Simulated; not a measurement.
Basis-set series for C₂H₇ClSi₂, SMILES `C=C[SiH]([SiH3])Cl`. The species carries charge 0 and has multiplicity 1. Geometry: relaxed with PBE0-D4/def2-TZVP. It is one conformer, not always the lowest.

```tsv
functional	basis	functions	energy (Eh)	HOMO (eV)	LUMO (eV)
PBE0-D4	def2-TZVPP	286	-1119.20853	-7.84	-1.08
PBE0-D4	def2-QZVPP	534	-1119.24598	-7.86	-1.12
ωB97M-V	def2-TZVPP	286	-1119.57975	-9.88	0.93
ωB97M-V	def2-QZVPP	534	-1119.61518	-9.90	0.84
```

Problem. Give the rows for def2-SVP. (Best estimate.)

Solution. Computed: 
| functional | basis | functions | energy (Eh) | HOMO (eV) | LUMO (eV) |
| --- | --- | --- | --- | --- | --- |
| PBE0-D4 | def2-SVP | 117 | -1118.75758 | -7.81 | -0.93 |
| ωB97M-V | def2-SVP | 117 | -1119.12359 | -9.81 | 1.18 |

Positive LUMOs are unbound and depend on the basis.

Wall-clock time of a run on this molecule: PBE0-D4/def2-TZVP vibrational analysis, 2.4 min. It ran on 4 threads of Intel Xeon Platinum 8581C. Shared host; development build.
